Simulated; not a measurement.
`Cl[SiH2][ZnH]` + `[CH3][Al]([F])[CH2]F` → `[CH3][Zn][SiH2]Cl` + `F[CH2][AlH][F]`  (redistribution)

Isolated molecules relaxed with PBE0-D4/def2-TZVP; ΔE leaves out vibrations. CBS: MP2 limit from def2 TZ/QZ plus the TZ coupled-cluster correction, frozen cores. Functionals use def2-TZVPP. Scalar relativity is left out up to krypton. Each species was taken in one conformer, which may not be the lowest.

**Question.** Is it downhill or uphill in electronic energy at CCSD(T)/CBS, and by how much? (An estimate is asked.)

**Answer.** The calculation gave: Uphill: ΔE = +19.9 kJ/mol.

**Question.** What do these levels give: r2SCAN-D4, PBE0, CCSD/def2-TZVPP, CCSD(T)/def2-TZVPP, MP2/def2-QZVPP, HF/CBS(def2)? (Estimate.)

**Answer.** The calculation gave: r2SCAN-D4 26.3, PBE0 24.6, CCSD/def2-TZVPP 23.1, CCSD(T)/def2-TZVPP 22.0, MP2/def2-QZVPP 16.1, HF/CBS(def2) 27.5 kJ/mol.

Largest T1 diagnostic among the species: 0.014.

In def2-TZVPP, CCSD(T) changes the Hartree–Fock value by −6.5 kJ/mol (the triples alone add −1.1 kJ/mol) and MP2 by −10.9 kJ/mol.

Wall times of runs on species here (6 to 10 atoms): PBE0-D4/def2-TZVPP single point (4 runs), 1.9 to 3.3 s each; PBE0-D4/def2-TZVP vibrational analysis (3 runs), 68 s to 2.1 min each. They ran on 2 to 4 threads of various AMD EPYC and Arm Neoverse processors. The hosts were shared, so the times are rough. The program was a development build.
